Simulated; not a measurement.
A geometry optimisation was started from the structure below. C2H9ClSi2 (intended: SMILES C[C@@H]([SiH3])[SiH2]Cl), torsions set: Si3-C2-Si4-Cl5 = -120 deg, H6-C1-C2-Si3 = 180 deg, Si4-C2-Si3-H10 = 60 deg.

```xyz
14

C     -0.2860     1.5598     0.0934
C      0.0931     0.1269     0.4610
Si    -1.3782    -1.0158     0.2590
Si     1.4964    -0.4910    -0.6184
Cl     3.1633    -0.9402     0.5673
H      0.5907     2.2307     0.2156
H     -0.6398     1.6183    -0.9588
H     -1.0924     1.9250     0.7646
H      0.4214     0.0938     1.5211
H     -1.0023    -2.3779     0.6660
H     -2.4845    -0.5424     1.1039
H     -1.8057    -1.0238    -1.1481
H      1.8547     0.5437    -1.6000
H      1.0691    -1.7069    -1.3266
```
Charge 0, spin multiplicity 1.

Level of theory: PBE0-D3(BJ)/def2-TZVP, restricted as run.

After 23 energy evaluations the energy has fallen by 3.61 kcal/mol and the intended bonds are there. The end point (C1): minimum. The set torsions now read -177, 177, 57°.

Final geometry:
Bonds (Å): C1–C2 1.535, C1–H6 1.093, C1–H7 1.094, C1–H8 1.093, C2–Si3 1.881, C2–Si4 1.861, C2–H9 1.098, Si3–H10 1.487, Si3–H11 1.488, Si3–H12 1.488, Si4–Cl5 2.064, Si4–H13 1.484, Si4–H14 1.483; angles (°): C2–C1–H6 111.4, C2–C1–H7 111.2, C2–C1–H8 111.4, H6–C1–H7 107.4, H6–C1–H8 107.7, H7–C1–H8 107.4, C1–C2–Si3 111.2, C1–C2–Si4 112.3, C1–C2–H9 110.1, Si3–C2–Si4 110.9, Si3–C2–H9 106.0, Si4–C2–H9 106.0, C2–Si3–H10 111.1, C2–Si3–H11 109.5, C2–Si3–H12 109.9, H10–Si3–H11 109.1, H10–Si3–H12 108.7, H11–Si3–H12 108.5, C2–Si4–Cl5 110.0, C2–Si4–H13 110.8, C2–Si4–H14 111.5, Cl5–Si4–H13 107.0, Cl5–Si4–H14 107.3, H13–Si4–H14 110.2.

Bonds are judged by distance (1.2 times the sum of covalent radii, 1.32 for bridging hydrogen, 1.5 where pieces are held stiffly; atoms across a flat four-ring of two O, N, S or halogen bridges, and doubly bridged s-block atoms, are not joined).
